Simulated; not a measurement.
Consider the formal exchange of groups at the Se–Sn bond: `C[Se][SnH3]` + `[F][GaH][F]` → `C[Se][Ga]([F])[F]` + `[SnH4]`.

Calculated with an electronic-structure code (gas phase, PBE0-D4/def2-TZVP geometries, no zero-point term in ΔE). CBS: MP2 limit from def2 TZ/QZ plus the TZ coupled-cluster correction, frozen cores. Functionals use def2-TZVPP. Elements past krypton have def2 core potentials. For Ga, Se, Sn outer-core shells are correlated without core-valence functions, which leaves a few kJ/mol of doubt a bond. Scalar relativity is left out up to krypton. Each species was taken in one conformer, which may not be the lowest.

**Question.** Is it downhill or uphill in electronic energy at CCSD(T)/CBS, and by how much? (Best estimate.)

**Answer.** Computed: Downhill: ΔE = -0.17 eV.

**Question.** What do these levels give: LDA (SPW92), r2SCAN-D4, CAM-B3LYP-D4, BHLYP, HF/def2-SVP, HF/def2-TZVPP? (An estimate is asked.)

**Answer.** The calculation gave: LDA (SPW92) -0.27, r2SCAN-D4 -0.26, CAM-B3LYP-D4 -0.24, BHLYP -0.24, HF/def2-SVP -0.27, HF/def2-TZVPP -0.23 eV.

Largest T1 diagnostic among the species: 0.015.

Leaving LDA and LC-ωPBE aside and taking each functional with its dispersion term where it has one, the values, not all of them listed here, spread over 0.04 eV, from B97M-V to ωB97M-V. At CCSD(T), def2-SVP lies −0.13 eV from the extrapolated value and def2-TZVPP −0.11 eV.

Wall-clock times of runs on species here (4 to 9 atoms): PBE0-D4/def2-TZVPP single point (4 runs), 0.6 to 4.6 s each; B3LYP-D4/def2-TZVPP single point (4 runs), 0.8 to 6.5 s each; wB97M-V/def2-TZVPP single point (4 runs), 2.7 to 16 s each; PBE0-D4/def2-TZVP vibrational analysis (4 runs), 9 s to 3 min each. They ran on 2 to 4 threads of various AMD EPYC and Arm Neoverse processors. The hosts were shared with other jobs. The program was a development build.
